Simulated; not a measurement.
Values are calculated unless marked as measured or tabulated.
Ionisation ladder of francium, from Fr LXVII to Fr LXXXVII. Each ion is in the ground configuration listed by NIST, and IE = E(next ion) - E(this ion), with E = 0 for the bare nucleus. Code: a radial shooting solver on a logarithmic mesh with Libxc functionals. Model: non-relativistic Kohn-Sham, PBE, spin-polarised, spherical densities, point nucleus; open shells are filled with parallel spins first (spin-orbit coupling, left out, can overturn this in heavy ions); relativity is left out, which matters for an element this heavy.

species	configuration	E (hartree)	IE, Delta-SCF (eV)	-e(HOMO) (eV)	HOMO	<r> HOMO (bohr)	IE, NIST (eV)	kind	error (eV)
Fr LXVII	[Ar] 3d3	-17843.0626	7538.9	7457.5	3d up	0.140	7670	theory	-131.1
Fr LXVIII	[Ar] 3d2	-17566.0122	7702.2	7620.5	3d up	0.139	7850	theory	-147.8
Fr LXIX	[Ar] 3d1	-17282.9614	7865.8	7784.0	3d up	0.138	8020	theory	-154.2
Fr LXX	[Ar]	-16993.9003	8311.1	8241.4	3p	0.160	8500	theory	-188.9
Fr LXXI	[Ne] 3s2 3p5	-16688.4729	8449.5	8380.6	3p down	0.160	8640	theory	-190.5
Fr LXXII	[Ne] 3s2 3p4	-16377.9591	8585.6	8518.1	3p down	0.159	8800	theory	-214.4
Fr LXXIII	[Ne] 3s2 3p3	-16062.4441	8765.7	8694.8	3p up	0.158	8950	theory	-184.3
Fr LXXIV	[Ne] 3s2 3p2	-15740.3088	8906.7	8836.5	3p up	0.158	9890	theory	-983.3
Fr LXXV	[Ne] 3s2 3p1	-15412.9946	9045.2	8976.5	3p up	0.157	10070	theory	-1024.8
Fr LXXVI	[Ne] 3s2	-15080.5901	9331.9	9271.0	3s	0.167	10420	theory	-1088.1
Fr LXXVII	[Ne] 3s1	-14737.6493	9477.4	9416.2	3s up	0.166	10590	theory	-1112.6
Fr LXXVIII	[Ne]	-14389.3606	21987	21801	2p	0.0605	22330	theory	-343.5
Fr LXXIX	[He] 2s2 2p5	-13581.3711	22356	22172	2p down	0.0602	22730	theory	-374.2
Fr LXXX	[He] 2s2 2p4	-12759.8119	22718	22538	2p down	0.0599	23170	theory	-452.4
Fr LXXXI	[He] 2s2 2p3	-11924.9543	23209	23019	2p up	0.0596	23570	theory	-361.1
Fr LXXXII	[He] 2s2 2p2	-11072.0446	23587	23399	2p up	0.0593	27060	theory	-3473.4
Fr LXXXIII	[He] 2s2 2p1	-10205.2542	23957	23773	2p up	0.0591	27590	theory	-3633.4
Fr LXXXIV	[He] 2s2	-9324.8667	24468	24333	2s	0.0702	28260	theory	-3791.9
Fr LXXXV	[He] 2s1	-8425.6793	24817	24682	2s up	0.0699	28683.4	theory	-3866.0
Fr LXXXVI	[He]	-7513.6571	101491	100954	1s	0.0173	113821.9	theory	-12331.0
Fr LXXXVII	1s1	-3783.9361	102966	102425	1s up	0.0172	115858	theory	-12891.4

Reference values: NIST Atomic Spectra Database (exp. = measured, semi-emp. = semi-empirical, theory = theoretical value adopted there). Errors are taken from the NIST values before rounding. The ionisation energy per charge of the ion left behind rises most, in proportion, at Fr LXXXVI ([He]), from 291.97 to 1180.1 eV. Relativity is left out here, which matters for elements this heavy. Open shells are spherical and high-spin; term and fine-structure splittings are not resolved.

Time and hardware: 21 timed runs behind this took 0.02 to 0.11 s of wall time each (median 0.07 s), on one thread (processor not recorded).
